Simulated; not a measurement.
**Question.** Name a neutral molecule of C, F, Ge and H with ideal-gas entropy at 298 K and 1 bar (rigid rotor, harmonic PBE0-D4/def2-TZVP) between 349 and 365 J/(mol·K) and size of the dipole moment (ωB97M-V/def2-TZVPP) between 0.95 and 1.25 D (PBE0-D4/def2-TZVP geometry).

**Answer.** `[CH3][GeH2][C]#CF` (354 J/(mol·K), 1.07 D). Other molecules can fit too; these were computed, each in one conformer that needn't be the lowest.

Wall time of a run on this molecule: PBE0-D4/def2-TZVP vibrational analysis, 80 s. It ran on 4 threads of Intel Xeon 6975P-C. Shared host; development build.
